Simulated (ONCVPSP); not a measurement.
# Pseudopotential generation for einsteinium: ONCV, LDA (Perdew-Wang 92), scalar-relativistic.

einsteinium, optimised norm-conserving Vanderbilt (ONCV), made with ONCVPSP 4.0.1 (LDA (Perdew-Wang 92), scalar-relativistic). Core [Xe] 4f14 5d10 5f10, reference 6s2 6p6 6d1 7s2. Waves: 6s+7s: rc 2.25 bohr, ncon 3, nbas 7, qcut 5.8 1/bohr, 2 projectors; 6p: rc 2.40 bohr, ncon 4, nbas 7, qcut 5.2 1/bohr, 1 projector; 6d: rc 3.95 bohr, ncon 4, nbas 9, qcut 4.3 1/bohr, 2 projectors, debl 3.1 Ha; f scattering state at 0.36 Ha: rc 3.50 bohr, ncon 4, nbas 7, qcut 3.7 1/bohr, 2 projectors, debl 2.6 Ha. Local part: polynomial inside 1.60 bohr (lpopt 5, dvloc0 1 Ha). Core correction: none.

All-electron outer shells of the reference configuration (LDA (PZ), scalar-relativistic, ld1.x):

| shell | level (eV) | outermost node (bohr) | outermost maximum (bohr) |
| --- | --- | --- | --- |
| 6s | -62.44 | 0.67 | 1.15 |
| 6p | -27.83 | 0.77 | 1.41 |
| 5f | -9.14 | 0.38 | 0.84 |
| 7s | -4.97 | 1.51 | 3.06 |
| 6d | -1.89 | 0.92 | 2.18 |

Estimate the cutoffs (Ha) at which the residual kinetic energy of the hardest occupied pseudo-wave falls to 1 and 0.1 mHa per electron.

10 Ha and 13 Ha.

What does a ghost test show?

No bound ghost flagged; GHOST(+) flagged for d at 78.7 eV, s at 83.4 eV.

Its largest configuration-test error is +114 meV (6s2 6p6 6d0 7s2 7p1). 1 of 4 tests not solved or not reliable.

Time and hardware: the ONCVPSP run behind this took 7.5 s of wall time on one thread (processor not recorded).
